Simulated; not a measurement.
Results of a calculation; reference values are marked as such.
Problem. The mean radii <r> (bohr) of the occupied orbitals of an atom or ion are listed with their occupations. Level of theory: non-relativistic Kohn-Sham, r2SCAN, spin-unpolarised, spherical densities, point nucleus; meta-GGA in the generalised Kohn-Sham scheme (a radial shooting solver on a logarithmic mesh with Libxc functionals).

| orbital | occ. | <r> |
|---|---|---|
| 1s | 2 | 0.01453 |
| 2s | 2 | 0.06052 |
| 2p | 6 | 0.05097 |
| 3s | 2 | 0.1492 |
| 3p | 6 | 0.1411 |
| 3d | 10 | 0.1217 |
| 4s | 2 | 0.3111 |
| 4p | 6 | 0.3088 |
| 4d | 10 | 0.3013 |
| 4f | 14 | 0.2814 |
| 5s | 2 | 0.6238 |
| 5p | 6 | 0.6433 |
| 5d | 10 | 0.6939 |
| 6s | 2 | 1.387 |
| 5f | 14 | 0.8765 |
| 6p | 6 | 1.529 |
| 7s | 1 | 3.221 |

Name the element and its charge.

Solution. Z = 104, rutherfordium, charge +3: Rf3+ in [Rn] 5f14 7s1. The 1s radius gives Z: for a bare nucleus <r> = 1.5/Z, 0.01442 bohr for Z = 104, and screening makes it slightly larger (0.01453 here). The occupations add up to 101, and the charge is Z minus that.

The calculation behind this took 0.19 s of wall time on one thread (processor not recorded).
